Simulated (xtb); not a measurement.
xtb input (GFN1-xTB):

```bash
xtb mol.xyz --gfn 1 --sp --chrg 0 --uhf 2
```
mol.xyz:
```
4

C     -0.00000000    -0.00000000    -1.94831721
C     -0.00000000    -0.00000000    -0.64335194
C      0.00000000     0.00000000     0.64335194
C      0.00000000     0.00000000     1.94831721
```

End of the output:

```
         :::::::::::::::::::::::::::::::::::::::::::::::::::::
         ::                     SUMMARY                     ::
         :::::::::::::::::::::::::::::::::::::::::::::::::::::
         :: total energy              -8.054292055321 Eh    ::
         :: gradient norm              0.124125395699 Eh/a0 ::
         :: HOMO-LUMO gap              3.525169745784 eV    ::
         ::.................................................::
         :: SCC energy                -8.226705354345 Eh    ::
         :: -> electrostatic           0.002036252154 Eh    ::
         :: repulsion energy           0.173554432390 Eh    ::
         :: dispersion energy         -0.001141133366 Eh    ::
         :: halogen bond corr.         0.000000000000 Eh    ::
         :: add. restraining           0.000000000000 Eh    ::
         :: total charge              -0.000000000069 e     ::
         :::::::::::::::::::::::::::::::::::::::::::::::::::::

           -------------------------------------------------
          |                Property Printout                |
           -------------------------------------------------

    * Orbital Energies and Occupations

         #    Occupation            Energy/Eh            Energy/eV
      -------------------------------------------------------------
         1        2.0000           -0.6592016             -17.9378
         2        2.0000           -0.6382977             -17.3690
         3        2.0000           -0.5986986             -16.2914
         4        2.0000           -0.5155048             -14.0276
         5        2.0000           -0.5155048             -14.0276
         6        2.0000           -0.4505900             -12.2612
         7        1.6863           -0.4315605             -11.7434
         8        1.1569           -0.4292190             -11.6796
         9        1.1569           -0.4292190             -11.6796 (HOMO)
        10                         -0.2996714              -8.1545 (LUMO)
        11                         -0.2996714              -8.1545
        12                         -0.1392559              -3.7893
        13                         -0.1392559              -3.7893
        14                          0.1801402               4.9019
        15                          0.6279762              17.0881
Note: The following floating-point exceptions are signalling: IEEE_DENORMAL
normal termination of xtb
        16                          1.2151821              33.0668
      -------------------------------------------------------------
                  HL-Gap            0.1295476 Eh            3.5252 eV
             Fermi-level           -0.3976310 Eh          -10.8201 eV

  Mulliken/CM5 charges         n(s)   n(p)   n(d)
     1C    -0.04972 -0.04972   1.589  2.461  0.000
     2C     0.04972  0.04972   1.134  2.816  0.000
     3C     0.04972  0.04972   1.134  2.816  0.000
     4C    -0.04972 -0.04972   1.589  2.461  0.000

Wiberg/Mayer (AO) data.
largest (>0.10) Wiberg bond orders for each atom

 ---------------------------------------------------------------------------
     #   Z sym  total        # sym  WBO       # sym  WBO       # sym  WBO
 ---------------------------------------------------------------------------
     1   6 C    2.417 --     2 C    2.000     4 C    0.278     3 C    0.139
     2   6 C    3.841 --     1 C    2.000     3 C    1.702     4 C    0.139
     3   6 C    3.841 --     4 C    2.000     2 C    1.702     1 C    0.139
     4   6 C    2.417 --     3 C    2.000     1 C    0.278     2 C    0.139
 ---------------------------------------------------------------------------

Topologies differ in total number of bonds
Writing topology from bond orders to xtbtopo.mol

 dipole moment from electron density (au)
     X       Y       Z
   0.0000   0.0000   0.0000  total (Debye):    0.000

           -------------------------------------------------
          | TOTAL ENERGY               -8.054292055321 Eh   |
          | GRADIENT NORM               0.124125395699 Eh/α |
          | HOMO-LUMO GAP               3.525169745784 eV   |
           -------------------------------------------------

------------------------------------------------------------------------
------------------------------------------------------------------------
 total:
 SCF:
```
